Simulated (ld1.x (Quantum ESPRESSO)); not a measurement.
Configuration tests for polonium (TM)

Po, norm-conserving Troullier–Martins (Kleinman–Bylander form), made with ld1.x (Quantum ESPRESSO) 7.5 (LDA (PZ), scalar-relativistic). Core [Xe] 4f14, reference 5d10 6s2 6p4. Waves: 6p (bound): rc 2.50 bohr; 5d (bound): rc 1.85 bohr; 6s (bound): rc 1.95 bohr. Local part: the s channel. Core correction: none.

Energies are relative to the spin-unpolarised reference configuration 5d10 6s2 6p4; without spin polarisation the order of configurations can differ from experiment. Spin-polarised rows fill each open shell by Hund’s rule, majority spin first.

```csv
valence configuration,charge,ΔE all-electron (eV),error AE − PS (meV)
5d10 6s2 6p3,+1,9.433,-2.6
5d10 6s2 6p2,+2,26.717,-3.9
5d10 6s2 6p1,+3,52.592,-5.4
5d10 6s2 6p3.5,+0.5,3.790,-1.2
5d9 6s2 6p5,0,29.283,-198
5d10 6s1 6p4,+1,21.676,+1.9
5d9 6s2 6p4,+1,39.851,-154
```

Question: What are ΔE and the potential's error for 5d10 6s2 6p4 (spin-polarised)?

Answer: ΔE = -0.442 eV all-electron; the error (AE − PS) is +8.3 meV.

Question: What are ΔE and the potential's error for 5d10 6s2 6p3 (spin-polarised)?

Answer: ΔE = 8.223 eV all-electron; the error (AE − PS) is +21 meV.

Levels in the configuration 5d10 6s2 6p1:

| level | all-electron (eV) | pseudo (eV) |
| --- | --- | --- |
| 5d | -62.273 | -62.077 |
| 6s | -44.094 | -44.054 |
| 6p | -30.383 | -30.371 |

Time and hardware: the run behind this took 1.7 s of wall time on one thread (processor not recorded).
